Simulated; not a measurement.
nido-2-CB5H9 (Me for H, site b on B) (C₂H₁₁B₅). The state is a singlet with charge 0. Geometry PBE-D4/def2-SVP; atoms count from 1.

```csv
atom,x (Å),y (Å),z (Å)
B1,-0.1186,-0.9871,1.1413
B2,0.8032,0.5725,-1.0017
B3,-0.7255,-0.1949,-0.3356
B4,0.3993,0.6835,0.7050
B5,2.0442,0.1418,0.1966
C6,1.3528,-0.6313,1.3075
C7,-2.2273,0.1142,-0.7379
H8,1.7898,-0.6207,2.3185
H9,-0.9148,-1.3984,1.9535
H10,0.8740,1.4368,-1.8410
H11,-2.3238,1.1604,-1.0922
H12,-2.8937,-0.0007,0.1395
H13,-2.6123,-0.5440,-1.5429
H14,0.1144,1.7115,1.2718
H15,3.1163,0.6996,0.1824
H16,-0.4587,-1.4908,-0.0764
H17,-0.0177,-0.3511,-1.5020
H18,1.7983,-0.3013,-1.0863
```

Estimate the Mulliken populations from the PBE0/def2-TZVP orbitals of the program.


```csv
atom,charge (e)
B1,-0.08
B2,-0.25
B3,-0.24
B4,0.08
B5,-0.11
C6,-0.21
C7,-0.46
H8,0.13
H9,0.03
H10,0.04
H11,0.15
H12,0.15
H13,0.14
H14,0.03
H15,0.03
H16,0.19
H17,0.21
H18,0.18
```
Mulliken values depend strongly on the basis.

And the Mayer bond orders between heavy atoms (over 0.3)?

B1–B3 0.60 (1.78 Å); B1–B4 0.41 (1.80 Å); B1–C6 1.11 (1.52 Å); B2–B3 0.54 (1.84 Å); B2–B4 0.58 (1.76 Å); B2–B5 0.60 (1.78 Å); B3–B4 0.58 (1.77 Å); B3–C7 1.06 (1.59 Å); B4–B5 0.43 (1.80 Å); B4–C6 0.62 (1.73 Å); B5–C6 1.15 (1.52 Å).
